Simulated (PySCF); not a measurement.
Cost against size for one kind of job: GIAO PBE0/pcSseg-1 NMR shielding, non-relativistic, gas phase (PySCF 2.14.0, density-fitted response routines); work: shieldings, ring-centre shieldings, charges and field gradients. Hardware: Arm Neoverse V1, one thread, shared host. The host was shared with other jobs, so the times are rough. Peak memory is the resident size of the whole Python process, interpreter and libraries included.

```
       species (SMILES)  atoms  electrons  basis functions  SCF cycles  wall time  peak memory
       C[Si@H]1C=CC=C1F     14         60              161          14       20 s     0.74 GiB
   C#CC[Si@@H]1C[C@H]1F     14         60              161          14       21 s     0.74 GiB
   CC#C[C@]1(F)C[SiH2]1     14         60              161          14       20 s     0.80 GiB
C[C@@H]1P[C@H]1C(F)(F)F     14         72              173          13       20 s     0.78 GiB
COC[C@@H]1C[C@@H]1[Se-]     16         82              188          12          ?            ?
     CCCn1ncc([SiH3])n1     20         76              215          14       48 s      1.0 GiB
       c1ccc(PC2CC2)nc1     20         80              227          14          ?            ?
 COc1ccc([P@H](C)=O)cc1     22         90              249          15          ?            ?
```

Task: Estimate the withheld figures.

Result: `COC[C@@H]1C[C@@H]1[Se-]`: 31 s, 0.88 GiB; `c1ccc(PC2CC2)nc1`: 45 s, 1.1 GiB; `COc1ccc([P@H](C)=O)cc1`: 62 s, 1.2 GiB.

Task: Which species took longest, and how many times the shortest run?

Result: `COc1ccc([P@H](C)=O)cc1`, at 62 s: about 3.1 times the shortest (20 s).
